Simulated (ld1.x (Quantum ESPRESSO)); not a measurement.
**indium RRKJ: all-electron and pseudo phase curves**

In (Z = 49), norm-conserving RRKJ (Kleinman–Bylander form), made with ld1.x (Quantum ESPRESSO) 7.5 (PBEsol, fully relativistic). Core [Ar] 3d10, reference 4s2 4p6 4d10 5s1 5p0 (charge +2). Waves: 4p (bound): rc 1.60 bohr; 4d (bound): rc 1.85 bohr; 4s (bound): rc 1.05 bohr. Local part: the s channel. Core correction: none.

Open shells are filled in proportion to 2j + 1 (rel_dist='average').

Occupied shells without a wave of their own: 5s. They enter only through the test configuration that unscreens the potential.

The phase is arctan(r·u′/u) with u = r·R(r), unwrapped; energies in Ry, scanned from -12 to 5 Ry. A pole is an energy at which the radial function vanishes at the test radius. The pseudo phase is shifted by a multiple of π to meet the all-electron one at the reference energy, and phase errors are pseudo minus all-electron; the curves can meet again beyond the range given. Levels narrower than the energy grid can be missing from the lists of poles.

| channel | radius (bohr) | reference energy (Ry) | poles, all-electron | poles, pseudo | unbroken range about the reference energy with phases within 0.05 rad | phase error 1 Ry above the reference energy (rad) |
| --- | --- | --- | --- | --- | --- | --- |
| s | 1.99 | -10.11 | -10.04, 3.22 | -10.04, 2.64 | below -2.5 | -0.000 |
| p1/2 | 1.99 | -7.40 | -7.28, 4.86 | -7.28, 3.91 | below -1.5 | -0.000 |
| p3/2 | 1.99 | -6.91 | -6.76 | -6.76, 2.87 | below -1.8 | -0.001 |
| d3/2 | 1.99 | -2.72 | -2.21 | -2.21 | below 1.0 | +0.003 |
| d5/2 | 1.99 | -2.66 | -2.12 | -2.12 | below 1.1 | +0.003 |

The potential misses its own reference levels by up to 0.6 eV.

Phases in the d5/2 channel:

| E (Ry) | all-electron | pseudo |
| --- | --- | --- |
| -12.00 | 1.415 | 1.415 |
| -11.76 | 1.413 | 1.413 |
| -11.52 | 1.411 | 1.411 |
| -11.28 | 1.409 | 1.409 |
| -11.04 | 1.407 | 1.407 |
| -10.80 | 1.405 | 1.405 |
| -10.56 | 1.403 | 1.403 |
| -10.32 | 1.400 | 1.400 |
| -10.08 | 1.398 | 1.398 |
| -9.84 | 1.395 | 1.395 |
| -9.60 | 1.392 | 1.392 |
| -9.36 | 1.389 | 1.389 |
| -9.12 | 1.386 | 1.386 |
| -8.88 | 1.383 | 1.383 |
| -8.64 | 1.380 | 1.380 |
| -8.40 | 1.376 | 1.376 |
| -8.16 | 1.372 | 1.372 |
| -7.92 | 1.368 | 1.368 |
| -7.68 | 1.364 | 1.364 |
| -7.44 | 1.359 | 1.359 |
| -7.20 | 1.354 | 1.354 |
| -6.96 | 1.349 | 1.349 |
| -6.72 | 1.343 | 1.343 |
| -6.48 | 1.336 | 1.336 |
| -6.24 | 1.329 | 1.329 |
| -6.00 | 1.320 | 1.321 |
| -5.76 | 1.311 | 1.312 |
| -5.52 | 1.301 | 1.301 |
| -5.28 | 1.289 | 1.289 |
| -5.04 | 1.274 | 1.275 |
| -4.80 | 1.257 | 1.258 |
| -4.56 | 1.236 | 1.237 |
| -4.32 | 1.208 | 1.209 |
| -4.08 | 1.170 | 1.172 |
| -3.84 | 1.115 | 1.117 |
| -3.60 | 1.026 | 1.029 |
| -3.36 | 0.855 | 0.859 |
| -3.12 | 0.431 | 0.436 |
| -2.88 | -0.537 | -0.535 |
| -2.64 | -1.193 | -1.193 |
| -2.40 | -1.439 | -1.439 |
| -2.16 | -1.557 | -1.556 |
| -1.92 | -1.628 | -1.626 |
| -1.68 | -1.677 | -1.674 |
| -1.44 | -1.715 | -1.711 |
| -1.20 | -1.747 | -1.742 |
| -0.96 | -1.776 | -1.770 |
| -0.72 | -1.803 | -1.796 |
| -0.48 | -1.831 | -1.822 |
| -0.24 | -1.859 | -1.848 |
| 0.00 | -1.890 | -1.876 |
| 0.24 | -1.924 | -1.906 |
| 0.48 | -1.962 | -1.939 |
| 0.72 | -2.008 | -1.977 |
| 0.96 | -2.062 | -2.022 |
| 1.20 | -2.129 | -2.075 |
| 1.44 | -2.215 | -2.140 |
| 1.68 | -2.327 | -2.222 |
| 1.92 | -2.477 | -2.327 |
| 2.16 | -2.677 | -2.463 |
| 2.40 | -2.936 | -2.642 |
| 2.64 | -3.237 | -2.869 |
| 2.88 | -3.533 | -3.137 |
| 3.12 | -3.784 | -3.415 |
| 3.36 | -3.975 | -3.665 |
| 3.60 | -4.118 | -3.867 |
| 3.84 | -4.224 | -4.022 |
| 4.08 | -4.305 | -4.141 |
| 4.32 | -4.369 | -4.232 |
| 4.56 | -4.419 | -4.303 |
| 4.80 | -4.461 | -4.360 |

Time and hardware: the calculation behind this took 6 s (wall time) on one thread (processor not recorded).
